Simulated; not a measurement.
Bh12+, 95 electrons, occupied as [Hg] 5f13 6p2 (not the ground configuration). Method: scalar-relativistic Kohn-Sham, r2SCAN, spin-polarised, spherical densities, finite nucleus; open shells are filled with parallel spins first (spin-orbit coupling, left out, can overturn this in heavy ions); meta-GGA in the generalised Kohn-Sham scheme; Fermi nuclear charge, rms radius 5.97 fm (estimated from 0.836 A^(1/3) + 0.57 fm); computed with a radial shooting solver on a logarithmic mesh with Libxc functionals.

Normalised radial functions P(r) = r R(r), r in bohr:

r,6s up,6p up,6p down
0.001463,0.1538,0.0096,0.0096
0.00169,0.1625,0.0120,0.0120
0.001952,0.1705,0.0149,0.0149
0.002236,0.1772,0.0182,0.0182
0.002582,0.1829,0.0226,0.0226
0.002982,0.1866,0.0279,0.0279
0.003444,0.1877,0.0345,0.0345
0.003946,0.1858,0.0419,0.0419
0.004557,0.1799,0.0513,0.0514
0.005263,0.1690,0.0626,0.0626
0.006078,0.1523,0.0760,0.0760
0.006963,0.1306,0.0906,0.0906
0.008042,0.1005,0.1083,0.1084
0.009287,0.0631,0.1283,0.1284
0.01073,0.0183,0.1501,0.1502
0.01239,-0.0327,0.1732,0.1733
0.01419,-0.0850,0.1949,0.1951
0.01639,-0.1414,0.2164,0.2165
0.01893,-0.1944,0.2336,0.2337
0.02186,-0.2378,0.2435,0.2436
0.02504,-0.2634,0.2424,0.2425
0.02892,-0.2668,0.2263,0.2264
0.0334,-0.2388,0.1909,0.1910
0.03858,-0.1752,0.1334,0.1335
0.0442,-0.0830,0.0588,0.0588
0.05104,0.0411,-0.0378,-0.0378
0.05895,0.1755,-0.1431,-0.1432
0.06808,0.2944,-0.2412,-0.2413
0.07799,0.3638,-0.3082,-0.3083
0.09007,0.3631,-0.3301,-0.3302
0.104,0.2680,-0.2834,-0.2835
0.1201,0.0837,-0.1620,-0.1620
0.1376,-0.1396,0.0085,0.0087
0.159,-0.3654,0.2118,0.2122
0.1836,-0.5006,0.3819,0.3822
0.212,-0.4769,0.4553,0.4555
0.2448,-0.2713,0.3866,0.3864
0.2805,0.0492,0.1871,0.1864
0.324,0.4173,-0.1192,-0.1202
0.3741,0.6756,-0.4290,-0.4299
0.4321,0.7043,-0.6275,-0.6276
0.495,0.4817,-0.6313,-0.6299
0.5717,0.0349,-0.4135,-0.4103
0.6603,-0.4951,-0.0168,-0.0121
0.7625,-0.9476,0.4482,0.4530
0.8736,-1.1959,0.8342,0.8365
1.009,-1.2285,1.0886,1.0863
1.165,-1.0602,1.1378,1.1331
1.346,-0.7802,1.0008,0.9975
1.542,-0.5036,0.7656,0.7665
1.78,-0.2679,0.4924,0.4975
2.056,-0.1178,0.2663,0.2726
2.375,-0.0419,0.1192,0.1240
2.721,-0.0127,0.0459,0.0487
3.142,-0.0028,0.0133,0.0144
3.629,-0.0004,0.0029,0.0033

6s up: eigenvalue -285.31 eV, 5 radial nodes at r = 0.0113, 0.0488, 0.127, 0.275, 0.577 bohr, <r> = 1.00 bohr, 90 % of the charge inside 1.40 bohr. 6p up: eigenvalue -221.45 eV, 4 radial nodes at r = 0.0484, 0.137, 0.307, 0.664 bohr, <r> = 1.17 bohr, 90 % of the charge inside 1.64 bohr. 6p down (empty): eigenvalue -216.71 eV, 4 radial nodes at r = 0.0484, 0.137, 0.307, 0.663 bohr, <r> = 1.18 bohr, 90 % of the charge inside 1.64 bohr.

Timing: the calculation behind this needed 0.23 s on one thread (processor not recorded).
